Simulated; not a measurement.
The numbers below are computed, except where a source is named.
All-electron atom: the krypton ion Kr4+ in [Ar] 3d9.75 4s2 4p2 4d0.25 (fractional occupations, a model configuration). Code: a radial shooting solver on a logarithmic mesh with Libxc functionals. Model: scalar-relativistic Kohn-Sham, PBEsol, spin-polarised, spherical densities, finite nucleus; open shells are filled with parallel spins first; Fermi nuclear charge, rms radius 4.1884 fm.

Local quantities along the radius. ELF = 1/(1 + alpha^2) is the electron localisation function; alpha = (tau - tau_W)/tau_unif compares the Pauli kinetic energy density with that of the uniform gas (summed over spins). tau is taken from the large components.

```
   r/bohr * ELF (the largest magnitude, 1, reaches the edge; | marks zero)
 0.003585 |                                                      *
 0.004107 |                                                      *
 0.004705 |                                                      *
  0.00539 |                                                      *
 0.006176 |                                                      *
 0.007075 |                                                      *
 0.008106 |                                                      *
 0.009213 |                                                      *
  0.01056 |                                                      *
  0.01209 |                                                      *
  0.01385 |                                                      *
  0.01587 |                                                      *
  0.01819 |                                                      *
  0.02083 |                                                     *
  0.02387 |                                                     *
  0.02735 |                                                   *
  0.03108 |                                                 *
  0.03561 |                                            *
   0.0408 |                                     *
  0.04674 |                           *
  0.05355 |                   *
  0.06135 |                *
  0.07029 |                *
  0.08053 |                     *
  0.09226 |                             *
   0.1049 |                                    *
   0.1201 |                                         *
   0.1376 |                                          *
   0.1577 |                                         *
   0.1807 |                                   *
    0.207 |                        *
   0.2371 |               *
   0.2717 |             *
   0.3113 |                  *
   0.3538 |                            *
   0.4053 |                                     *
   0.4643 |                                         *
    0.532 |                                          *
   0.6095 |                                       *
   0.6983 |                                *
      0.8 |                     *
   0.9166 |             *
     1.05 |           *
    1.193 |                 *
    1.367 |                              *
    1.567 |                                       *
    1.795 |                                        *
    2.056 |                                   *
    2.356 |                       *
    2.699 |         *
    3.092 | *
    3.543 *
    4.026 *
    4.613 *
    5.285 *
```

On this mesh the ELF has minima near r = 0.061, 0.27, 1.1 bohr, which separate the shells, and maxima near 0.0016 (1.00), 0.14 (0.79), 0.53 (0.78), 1.8 (0.75).

Self-consistent cycle (total energy in hartree, residual of the potential): 1: -2772.332612, 1e+01; 2: -2779.794156, 6e+00; 3: -2782.842194, 5e-01; 4: -2782.876035, 5e-01; 5: -2782.896745, 1e-01; 6: -2782.898201, 1e-02; 7: -2782.898200, 4e-03; 8: -2782.898196, 7e-05; 9: -2782.898196, 8e-06; 10: -2782.898196, 2e-06; 11: -2782.898196, 8e-07; 12: -2782.898196, 6e-07; 13: -2782.898196, 4e-09.

Time and hardware: the run behind this took 0.17 s of wall time on one thread of Arm Neoverse V2. The host was shared with other jobs, which can slow a run.
